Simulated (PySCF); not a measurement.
Compound: C6H9ClO2.
Bonds: C1–C2 (double), C2–C3, C3–Cl4, C2–O5, O5–C6, C6–O7 (double), C6–C8, C8–C9. Hydrogens: H10, H11 on C1; H12, H13 on C3; H14, H15 on C8; H16, H17, H18 on C9.

The geometry is computed with GFN2-xTB (gas phase).

Problem. Give the optimised bond lengths and angles.

Solution. 
```json
{"bond": "C1=C2", "length (Å)": "1.324"}
{"bond": "C2–C3", "length (Å)": "1.497"}
{"bond": "C3–Cl4", "length (Å)": "1.797"}
{"bond": "C2–O5", "length (Å)": "1.385"}
{"bond": "O5–C6", "length (Å)": "1.352"}
{"bond": "C6=O7", "length (Å)": "1.197"}
{"bond": "C6–C8", "length (Å)": "1.511"}
{"bond": "C8–C9", "length (Å)": "1.522"}
{"bond": "C1–H10", "length (Å)": "1.074"}
{"bond": "C1–H11", "length (Å)": "1.075"}
{"bond": "C3–H12, C3–H13", "length (Å)": "1.088"}
{"bond": "C8–H14, C8–H15", "length (Å)": "1.092"}
{"bond": "C9–H16, C9–H17, C9–H18", "length (Å)": "1.087"}
```

Bonds in one row agree within 0.01 Å and their mean is given. A selection of angles:
```json
{"angle": "C1–C2–C3", "degrees": "123.9"}
{"angle": "C1–C2–O5", "degrees": "125.8"}
{"angle": "C3–C2–O5", "degrees": "110.3"}
{"angle": "C2–C3–Cl4", "degrees": "109.4"}
{"angle": "C2–O5–C6", "degrees": "123.3"}
{"angle": "O5–C6–O7", "degrees": "125.1"}
{"angle": "O5–C6–C8", "degrees": "109.1"}
{"angle": "O7–C6–C8", "degrees": "125.8"}
{"angle": "C6–C8–C9", "degrees": "111.7"}
```

Torsions: C1–C2–C3–Cl4 -99° (anticlinal); C1–C2–O5–C6 28° (synperiplanar); C2–O5–C6–O7 -1° (synperiplanar); O5–C6–C8–C9 -169° (antiperiplanar). The mirror-image conformer, all signs reversed, is as good.

The C–C distances run from 1.324 Å (C1=C2, drawn double) to 1.522 Å (C8–C9, drawn single), a spread of 0.198 Å. The 3 C–O bonds span 1.197 Å (C6=O7, drawn double) to 1.385 Å (C2–O5, drawn single), a spread of 0.188 Å. Of the pairs four or more bonds apart, O7···H10 is among the closest relative to their van der Waals radii: 2.31 Å, 85 % of the sum of Bondi's values.

Point group: C1 (no symmetry element, even within 0.4 Å). Stationary, but not proved a minimum. One conformer, not necessarily the lowest.

Time and hardware: the PBE0/pcSseg-1 NMR shielding run behind this (18 atoms in its input) took 31 s of wall time on one thread (processor not recorded).
